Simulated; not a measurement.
The numbers below are computed, except where a source is named.
All-electron atom: Ga I in [Ar] 3d10 4s2 4p1. Level of theory: Dirac Kohn-Sham, PBEsol, spin-unpolarised, spherical densities, finite nucleus; open shells fill j = l - 1/2 first; Fermi nuclear charge, rms radius 3.9973 fm (a radial shooting solver on a logarithmic mesh with Libxc functionals).

Spin-orbit splittings of the eigenvalues, e(l+1/2) - e(l-1/2), with zeta = 2 splitting/(2l+1) and mean radii in bohr:

shell	occ.	splitting (eV)	zeta (eV)	<r> j=l-1/2	<r> j=l+1/2
2p	6	27.62	18.41	0.1884	0.1919
3p	6	3.628	2.419	0.6722	0.6831
3d	10	0.4618	0.1847	0.8072	0.8136
4p	1	0.1177	0.07844	3.354	3.422

Time and hardware: the calculation behind this took 0.15 s of wall time on one thread (processor not recorded).
